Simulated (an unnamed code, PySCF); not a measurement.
Gas-phase reaction R1 → P1, each structure at its B3LYP-D3(BJ)/def2-TZVP stationary point, reached from a drawn start; harmonic modes at that level show minima.
R1, BClH6OSn (SMILES B[O][SnH3].Cl) (charge 0, multiplicity 1):
| atom | x (Å) | y (Å) | z (Å) |
|---|---|---|---|
| O | 0.4799 | 0.0857 | -0.0462 |
| Sn | -1.5017 | -0.1232 | 0.3197 |
| H | -1.6754 | -1.7813 | 0.6502 |
| H | -2.2325 | 0.3843 | -1.1285 |
| H | -1.8012 | 0.8948 | 1.6527 |
| B | 1.3635 | 0.8578 | 0.6117 |
| H | 1.0112 | 1.5346 | 1.5399 |
| H | 2.5022 | 0.8480 | 0.2444 |
| H | 0.9183 | -0.9336 | -1.4152 |
| Cl | 0.9360 | -1.7672 | -2.4288 |
P1, BClH6OSn (SMILES BO.[Cl][SnH3]) (charge 0, multiplicity 1):
```
atom    x (Å)    y (Å)    z (Å)
----  -------  -------  -------
Sn    -1.1499  -1.5146   1.0865
H     -1.6652  -2.8604   2.0008
H     -1.6736  -1.5795  -0.5282
H     -1.4337  -0.0377   1.8764
Cl     1.2185  -1.7683   1.0129
B      0.9182   1.9124  -1.3188
H      0.1088   2.6846  -1.7330
H      2.0907   2.0413  -1.5203
O      0.4552   0.8678  -0.6010
H      1.1310   0.2545  -0.2753
```

P less R. No zero-point or thermal terms; no spin–orbit coupling. One arrangement of each flexible species, with no search for the lowest. No counterpoise correction.

Run with the unnamed code (Gaussian basis) for Hartree–Fock, density functionals and correlated methods; PySCF for the D3/D4 terms. Each number belongs to the level named beside it. Elements past Kr take the def2 small-core potentials, without spin–orbit coupling.

Q: One of these levels gives -16.07 kcal/mol for the reaction energy. Which one is it?
A) HF/def2-TZVPPD
B) revPBE-D3(BJ)/def2-TZVPPD
C) PBE0/def2-TZVPPD

A: C, PBE0/def2-TZVPPD. The others give -18.77 (HF/def2-TZVPPD), -14.52 (revPBE-D3(BJ)/def2-TZVPPD)

The unnamed code is a program for electronic structure.
